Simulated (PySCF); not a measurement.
`C1C(CN(C)C)(C)C1`, C$_{7}$H$_{15}$N

Geometry:
```csv
atom,x (Å),y (Å),z (Å)
C1,2.361,-1.242,-0.397
N2,1.298,-0.424,0.147
C3,1.723,0.952,0.289
C4,0.082,-0.543,-0.642
C5,-1.129,0.023,0.076
C6,-1.306,-0.526,1.474
C7,-1.558,1.433,-0.211
C8,-2.361,0.282,-0.743
H9,2.039,-2.282,-0.421
H10,3.233,-1.164,0.251
H11,2.655,-0.942,-1.416
H12,1.976,1.419,-0.677
H13,2.603,0.987,0.930
H14,0.929,1.528,0.758
H15,0.190,-0.055,-1.629
H16,-0.090,-1.611,-0.816
H17,-0.403,-0.361,2.055
H18,-1.491,-1.599,1.433
H19,-2.145,-0.049,1.973
H20,-1.978,2.019,0.593
H21,-0.985,2.016,-0.915
H22,-3.323,0.080,-0.297
H23,-2.326,0.084,-1.805
```

Method used: GIAO revPBE/def2-SVP magnetisability, rotational g tensor and spin-rotation constants, non-relativistic, gas phase (PySCF). Geometry: GFN2-xTB.

Give the nuclear spin-rotation constants along the inertial axes (H = +C I·J) beside the isotropic shieldings.

Rotational constants 3.6023, 1.2751, 1.2282 GHz. A star marks the isotopologue with that one atom substituted, in its own axes.
| atom | isotope | Caa (kHz) | Cbb (kHz) | Ccc (kHz) | mean (kHz) | σ (ppm) |
| --- | --- | --- | --- | --- | --- | --- |
| N2 | 14N | 0.143 | 0.061 | 0.060 | 0.088 | 222.3 |
| H9 | 1H | -0.379 | 0.038 | -0.125 | -0.155 | 29.5 |
| H10 | 1H | -0.101 | -0.136 | -0.053 | -0.097 | 29.5 |
| H11 | 1H | -0.379 | -0.079 | -0.019 | -0.159 | 29.9 |
| H12 | 1H | -0.413 | -0.057 | -0.043 | -0.171 | 30.5 |
| H13 | 1H | -0.052 | -0.147 | -0.063 | -0.087 | 29.7 |
| H14 | 1H | 0.018 | -0.130 | -0.082 | -0.065 | 28.8 |
| H15 | 1H | -0.416 | -0.060 | -0.043 | -0.173 | 30.7 |
| H16 | 1H | -0.383 | 0.032 | -0.104 | -0.152 | 28.9 |
| H17 | 1H | -0.102 | -0.128 | -0.059 | -0.097 | 29.7 |
| H18 | 1H | -0.406 | 0.020 | -0.122 | -0.169 | 30.7 |
| H19 | 1H | -0.034 | -0.154 | -0.107 | -0.098 | 31.8 |
| H20 | 1H | -0.298 | -0.132 | -0.035 | -0.155 | 31.5 |
| H21 | 1H | -0.345 | -0.027 | -0.122 | -0.165 | 31.6 |
| H22 | 1H | -0.071 | -0.110 | -0.141 | -0.107 | 31.8 |
| H23 | 1H | -0.408 | -0.151 | 0.013 | -0.182 | 31.8 |
| C1 | 13C* | 0.521 | 0.244 | 0.239 | 0.335 | 143.7 |
| C4 | 13C* | 0.659 | 0.304 | 0.256 | 0.407 | 123.3 |
| C5 | 13C* | 0.525 | 0.188 | 0.124 | 0.279 | 174.9 |
| C6 | 13C* | 0.526 | 0.169 | 0.171 | 0.289 | 169.3 |
| C7 | 13C* | 0.403 | 0.211 | 0.143 | 0.252 | 174.8 |

For the geometry as given, no vibrational averaging.

The PySCF run behind this (23 atoms in its input) took 35 s of wall time on one thread of Intel Xeon 6975P-C, with a peak memory of 0.73 GiB. The host was shared with other jobs.
